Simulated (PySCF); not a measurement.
A PySCF script (with the pyscf-properties extension) for the NMR shieldings of `C=C(CC(C)=S)B(C)P`, C6H12BPS, on a GFN2-xTB geometry:

```python
import basis_set_exchange as bse
import numpy as np
from pyscf import gto, dft
from pyscf.prop import nmr

atoms = """
C     0.798043   -2.071636   -0.178500
C     0.249711   -0.910320    0.182328
C    -1.221665   -0.893245    0.572062
C    -2.003129   -0.507194   -0.643210
C    -2.027376    0.935852   -0.997376
S    -2.736791   -1.629180   -1.560635
B     1.061558    0.416109    0.242683
C     2.201808    0.729955   -0.801215
P     0.614564    1.716912    1.543180
H     0.244594   -2.997791   -0.173573
H     1.830491   -2.138341   -0.477144
H    -1.380683   -0.158257    1.367459
H    -1.533215   -1.882532    0.909633
H    -2.519019    1.504045   -0.206270
H    -2.550562    1.099265   -1.936124
H    -1.006365    1.315457   -1.076452
H     2.372821    1.797368   -0.939161
H     3.143245    0.315749   -0.435986
H     2.027672    0.283948   -1.778389
H     0.541785    0.902633    2.659115
H     1.883591    2.188146    1.820387
"""
names = dict.fromkeys(["C", "S", "B", "P", "H"], "pcSseg-1")
basis = {el: gto.basis.parse(bse.get_basis(n, elements=[el], fmt="nwchem")) for el, n in names.items()}
mol = gto.M(atom=atoms, basis=basis, charge=0, verbose=0)
mf = dft.RKS(mol, xc="PBE0")
mf.grids.level = 2
mf.grids.alignment = dft.numint.BLKSIZE   # the property module wants whole blocks of grid points
mf.conv_tol = 1e-9
mf.kernel()

calc = nmr.RKS(mf)   # GIAO
C = mf.mo_coeff
Co = C[:, mf.mo_occ > 0]
resp = mf.gen_response(singlet=True, hermi=2)
def vind(x):   # induced exchange potential for any number of trial vectors
    d = np.einsum("pi,xij,qj->xpq", C, 2 * x.reshape(-1, C.shape[1], Co.shape[1]), Co, optimize=True)
    return np.einsum("xpq,pi,qj->xij", resp(d - d.transpose(0, 2, 1)), C, Co, optimize=True).ravel()
mo1, _ = nmr.rhf.solve_mo1(calc, with_cphf=vind)
sigma = calc.kernel(mo1)
for i, s in enumerate(sigma):   # ppm
    print("%2d %-2s %9.2f" % (i, mol.atom_pure_symbol(i), np.trace(s) / 3))
```

Question: What are the results?

Answer: 
```
 0 C      52.29
 1 C      24.36
 2 C     118.50
 3 C     -88.49
 4 C     141.40
 5 S    -475.06
 6 B      10.70
 7 C     171.31
 8 P     514.87
 9 H      25.57
10 H      26.02
11 H      27.35
12 H      27.67
13 H      28.88
14 H      28.67
15 H      29.11
16 H      30.11
17 H      30.54
18 H      30.41
19 H      29.02
20 H      29.22
```

These numbers come from an equivalent density-fitted implementation of the same equations, which agrees with the script to about 0.01 ppm for H and up to a few tenths of a ppm for heavy atoms, so last digits may differ.

Size and cost of the density-fitted run: 227 basis functions, 54 s wall time on 1 thread of an Arm Neoverse V1, shared host; peak memory 1.1 GiB.
